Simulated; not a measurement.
Results at the PBE0-D4/def2-TZVP geometry: HOMO–LUMO gap (B3LYP/def2-TZVPP) 4.27 eV; zero-point energy (PBE0-D4/def2-TZVP) 205.0 kJ/mol; ideal-gas entropy at 298 K and 1 bar (rigid rotor, harmonic PBE0-D4/def2-TZVP) 538 J/(mol·K).

Each molecule was computed in one conformer, which needn't be the lowest.

(1) Which molecule gave them?
A. `[F][Hf]([F])([F])[I]`
B. `[CH3][Hf]([CH3])([Cl])[Cl]`
C. `C[O][Hf]([OH])([OH])[S]C`
D. `C[Se][Hf]([Cl])([Cl])[Se]C`

## Answers

(1) D. The others give `[CH3][Hf]([CH3])([Cl])[Cl]`: 6.26, 184.4, 427; `C[O][Hf]([OH])([OH])[S]C`: 5.79, 273.8, 530; `[F][Hf]([F])([F])[I]`: 6.50, 17.3, 372.

B3LYP here is the variant with VWN-RPA as its local correlation; programs differ in this.

Wall-clock times of runs on species here: PBE0-D4/def2-TZVP vibrational analysis (4 runs), 55 s to 3.4 min each. They ran on 2 to 4 threads of various AMD EPYC and Arm Neoverse processors, plus one NVIDIA H100 GPU for 2 of the runs. Shared hosts and GPUs; development build.
